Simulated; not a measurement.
Values are calculated unless marked as measured or tabulated.
Species: Po72+. Configuration: [Ne] 3s2 (the NIST ground configuration). Code: a radial shooting solver on a logarithmic mesh with Libxc functionals. Model: Dirac Kohn-Sham, LB94 model potential, spin-unpolarised, spherical densities, finite nucleus; Fermi nuclear charge, rms radius 5.5628 fm.

Unscreened Slater integrals over Kohn-Sham orbitals (cm^-1). Large and small components are both included.

integral           value
F0(3s1/2,3s1/2)  1276300
F0(3s1/2,2p3/2)  1660900
G1(3s1/2,2p3/2)   174130
F0(3s1/2,2p1/2)  1711000
G1(3s1/2,2p1/2)   178960
F0(3s1/2,2s1/2)  1652200
G0(3s1/2,2s1/2)   162670
F0(2p3/2,2p3/2)  3278800
F2(2p3/2,2p3/2)  1560700
F0(2p3/2,2p1/2)  3525500
G2(2p3/2,2p1/2)  1499700
F0(2p3/2,2s1/2)  3171600
G1(2p3/2,2s1/2)  1796100
F0(2p1/2,2p1/2)  3860200
F0(2p1/2,2s1/2)  3397800
G1(2p1/2,2s1/2)  1716900
F0(2s1/2,2s1/2)  3123700

The run behind this took 0.03 s on one thread (processor not recorded).
